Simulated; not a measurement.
trans-[Cr(NH3)2(CN)4]- (C₄H₆CrN₆⁻) was relaxed with PBE-D4 (def2-SVP) in these states: charge -1 quartet, neutral triplet. The geometries follow in no particular order.

A:

| atom | x (Å) | y (Å) | z (Å) |
| --- | --- | --- | --- |
| Cr1 | 0.0000 | 0.0000 | 0.0001 |
| N2 | 1.9001 | -0.8470 | 0.0138 |
| H3 | 2.0224 | -1.4437 | 0.8436 |
| H4 | 2.6192 | -0.1105 | 0.0332 |
| H5 | 2.0446 | -1.4220 | -0.8275 |
| N6 | -1.9003 | 0.8467 | -0.0118 |
| H7 | -2.0357 | 1.4412 | 0.8174 |
| H8 | -2.6195 | 0.1101 | -0.0062 |
| H9 | -2.0317 | 1.4238 | -0.8540 |
| C10 | 0.7910 | 1.8338 | 0.1219 |
| N11 | 1.2762 | 2.9118 | 0.1951 |
| C12 | -0.7901 | -1.8339 | -0.1261 |
| N13 | -1.2731 | -2.9129 | -0.1999 |
| C14 | -0.0661 | -0.1068 | 1.9971 |
| N15 | -0.1034 | -0.1709 | 3.1792 |
| C16 | 0.0655 | 0.1076 | -1.9969 |
| N17 | 0.1009 | 0.1728 | -3.1790 |

B:

```xyz
17

Cr    0.0000    0.0003   -0.0001
N     0.8693   -1.0290   -1.5952
H     0.7382   -2.0390   -1.4633
H     1.8737   -0.8140   -1.6224
H     0.4308   -0.7343   -2.4758
N    -0.8695    1.0285    1.5956
H    -0.4146    0.7517    2.4737
H    -1.8691    0.7945    1.6373
H    -0.7599    2.0395    1.4516
C     1.8429    0.7375    0.5426
N     2.9118    1.1482    0.8350
C    -1.8417   -0.7383   -0.5449
N    -2.9085   -1.1521   -0.8406
C     0.2940   -1.6322    1.2173
N     0.4637   -2.5711    1.9147
C    -0.2949    1.6343   -1.2158
N    -0.4663    2.5754   -1.9098
```

Question: Judge from the bond lengths which geometry belongs to which state (an estimate).

Answer: A is the neutral triplet (Cr1–C10 2.001 Å, Cr1–C12 2.001 Å, Cr1–C16 2.001 Å); B is the charge -1 quartet (Cr1–C10 2.058 Å, Cr1–C12 2.058 Å, Cr1–C16 2.058 Å).

The name describes the quartet; other states may take another shape.

Of two timed runs behind this (PBE-D4/def2-SVP relaxation; inputs of 17 atoms), the shorter took 24 s of wall time and the longer 45 s, on 4 threads of Intel Xeon Platinum 8259CL. Launch command: `dft run in.yaml --threads 4 --pin off --events-out ev --progress --plain --max-ram 9574MiB`. The hosts were shared, and the program was a development build.
